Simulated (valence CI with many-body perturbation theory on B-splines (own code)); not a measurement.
**Th⁵⁰⁺: key properties**

Calculated by configuration interaction combined with many-body perturbation theory (CI+MBPT): four valence electrons over a frozen Dirac-Fock core [Kr], radial functions for each j: 9 s, 9 p, 10 d, 8 f, 5 g, 3 h, 1 i, with the one-electron correlation potential Σ1, the two-electron term Σ2, the three-electron term Σ3, Breit, model QED; selected CI, second order for the rest (own B-spline code, finite nucleus).

No measured spectrum was set against this ion. As an estimate, large intervals hold to a few tenths of a per cent, small ones and those within an open d or f shell to about a per cent. The list stops below the first excitations out of the core. Only levels of the ground parity were solved; by the run's estimate the other parity begins above the list, which can be wrong where configurations are misplaced.

Levels are named by their leading jj configuration (3d3/2^4 stands for four electrons in 3d with j = 3/2), which in mixed levels can hold well under half, so a name can repeat and another be missing.

Rates and lifetimes use the calculated energies. Strong lines usually hold to 10 to 20 %, long lifetimes can be off by a factor of two.

Problem. What is the ground level?

Solution. (4d3/2^4) J=0, composition 61 % 4d4 3P + 24 % 4d4 5D + 15 % 4d4 1S.

Problem. What is the ionisation energy?

Solution. 2865.7 eV; NIST lists 2864 ± 4 eV (theoretical).

Problem. Name the longest-lived excited levels whose lifetime is computed, and their main decay.

Solution. (4d3/2^2 4d5/2^2) J=6 at 849440 cm⁻¹ lives 3.09 ms, mostly by E2 to (4d3/2^3 4d5/2) J=4. The lifetime of (4d3/2^3 4d5/2) J=4 is too uncertain to give, and may be longer. The lifetime of (4d3/2^3 4d5/2) J=3 is too uncertain to give, and may be longer.

Problem. How well does LS coupling describe the low levels?

Solution. Among the lowest 20 levels the leading LS term, summed over configurations, holds 49 % on average. For single configurations the figures are 49 % in LS and 98 % in jj coupling. Terms mix most in the J = 2 level at 444850 cm⁻¹, where the leading one holds 27 %.

The calculation behind this took 2.3 min on one thread of AMD EPYC 7R43 (Zen 3). The host was shared with other jobs.
